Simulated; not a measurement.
**One arrangement of a pair**

The pair of SiH4 (SMILES [SiH4], atoms 1–5) and CH2F2 (SMILES FCF, atoms 6–10), both closed shells, in one local arrangement (a lower one may exist), relaxed at PBE0-D4/def2-TZVP:

Si1  (-0.035, -0.037, -1.947)
H2  (1.102, 0.324, -1.061)
H3  (-0.243, -1.505, -1.915)
H4  (0.292, 0.382, -3.335)
H5  (-1.262, 0.663, -1.497)
F6  (-0.525, 1.209, 1.785)
C7  (0.088, 0.025, 1.997)
F8  (-0.532, -0.919, 1.251)
H9  (1.129, 0.101, 1.671)
H10  (-0.014, -0.243, 3.052)
(Å)

Program: an electronic-structure code. Basis: def2-TZVPPD, with def2-QZVPPD for the basis limit. Cores are frozen in the correlated methods. B3LYP uses VWN-RPA correlation. Extrapolation: Hartree–Fock as exp(−7.88 √X), correlation as X^−2.97. Interaction energies count from these two fragments, frozen as in the pair, with the counterpoise correction; negative means bound.

(1) What is the interaction energy by CCSD(T) at an estimated basis limit (MP2 extrapolated from triple and quadruple zeta, plus CCSD(T) − MP2 in triple zeta)? (An estimate is asked for; the value comes from the calculation.)

(2) Which atoms make the shortest contact between the fragments?

The T1 diagnostic stays at or below 0.012.

## Answers

(1) Computed: -1.23 kcal/mol. Hartree–Fock alone gives 0.30 kcal/mol at the basis limit, so without correlation the pair would not bind at this distance. It counts from the two fragments frozen as in the pair.

The same quantity by other methods in triple zeta, and each one's difference from that estimate:
```json
{"method": "PBE-D4", "E_int (kcal/mol)": "-1.28", "difference": "-0.05"}
{"method": "revPBE-D4", "E_int (kcal/mol)": "-0.88", "difference": "0.36"}
{"method": "BLYP-D4", "E_int (kcal/mol)": "-0.88", "difference": "0.36"}
{"method": "r2SCAN-D4", "E_int (kcal/mol)": "-1.29", "difference": "-0.06"}
{"method": "B97M-V", "E_int (kcal/mol)": "-1.28", "difference": "-0.05"}
{"method": "PBE0-D4", "E_int (kcal/mol)": "-1.19", "difference": "0.04"}
{"method": "B3LYP-D4", "E_int (kcal/mol)": "-1.08", "difference": "0.15"}
{"method": "HSE06-D4", "E_int (kcal/mol)": "-1.18", "difference": "0.05"}
{"method": "wB97X-V", "E_int (kcal/mol)": "-1.35", "difference": "-0.11"}
{"method": "wB97M-V", "E_int (kcal/mol)": "-1.31", "difference": "-0.07"}
{"method": "B2PLYP", "E_int (kcal/mol)": "-0.34", "difference": "0.90"}
{"method": "HF", "E_int (kcal/mol)": "0.31", "difference": "1.54"}
{"method": "MP2", "E_int (kcal/mol)": "-1.00", "difference": "0.23"}
{"method": "CCSD", "E_int (kcal/mol)": "-0.88", "difference": "0.36"}
{"method": "CCSD(T)", "E_int (kcal/mol)": "-1.08", "difference": "0.15"}
```
Differences are method less estimate.

(2) H2 and H9, 2.74 Å apart.

Basis-set superposition shift (counterpoise-corrected less uncorrected): CCSD(T) 0.35; MP2 0.34; HF 0.05; PBE0-D4 0.05; wB97M-V 0.06 kcal/mol.

For scale, one of the runs: CCSD(T)/def2-TZVPPD, 267 basis functions, launched by `dft run in.yaml --threads 4 --pin off --events-out ev --progress --plain --max-ram 9574MiB`. Time: 4.4 min of wall clock on 4 CPU threads of an Arm Neoverse N1; the host was shared. Peak host memory: 6.8 GiB.
